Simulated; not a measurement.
Consider the cleavage of the Si–Si bond: `NC1=C[SiH]1[SiH3]` + `O[Si](O)(O)F` → `O[Si](O)(F)O[SiH3]` + `NC1=C[SiH2]1`.

Program: an electronic-structure code. Geometries: PBE0-D4/def2-TZVP. ΔE: electronic, gas phase. CBS: MP2 limit from def2 TZ/QZ plus the TZ coupled-cluster correction, frozen cores. DFT in def2-TZVPP. B3LYP here is the variant with VWN-RPA as its local correlation; programs differ in this. Each species was taken in one conformer, which may not be the lowest.

Q: Is it downhill or uphill in electronic energy at CCSD(T)/CBS, and by how much? (Estimate.)

A: Computed: Downhill: ΔE = -1.04 eV.

Q: What do these levels give: PBE-D4, r2SCAN-D4, PBE0-D4, ωB97X-V, B2PLYP, PBE0, B3LYP, HF/def2-TZVPP, CCSD/def2-TZVPP, CCSD(T)/def2-TZVPP, MP2/CBS(def2), CCSD/CBS(def2)? (Estimate.)

A: Computed: PBE-D4 -0.75, r2SCAN-D4 -0.96, PBE0-D4 -0.85, ωB97X-V -1.03, B2PLYP -1.08, PBE0 -0.85, B3LYP -1.04, HF/def2-TZVPP -1.36, CCSD/def2-TZVPP -1.09, CCSD(T)/def2-TZVPP -1.04, MP2/CBS(def2) -1.10, CCSD/CBS(def2) -1.10 eV.

Largest T1 diagnostic among the species: 0.014.

From PBE to PBE0 (25 % exact exchange), in def2-TZVPP and without D4, ΔE moves by −0.10 eV. In def2-TZVPP, CCSD(T) changes the Hartree–Fock value by +0.32 eV (the triples alone add +0.05 eV) and MP2 changes it by +0.27 eV.

Wall times of runs on species here (8 to 12 atoms): PBE-D4/def2-TZVPP single point (4 runs), 2.3 to 3.2 s each; CCSD(T)/def2-TZVPP single point (4 runs), 62 s to 6.6 min each. They ran on 2 to 4 threads of Arm Neoverse V1 (where recorded). Some hosts were shared, so the times are rough. The program was a development build.
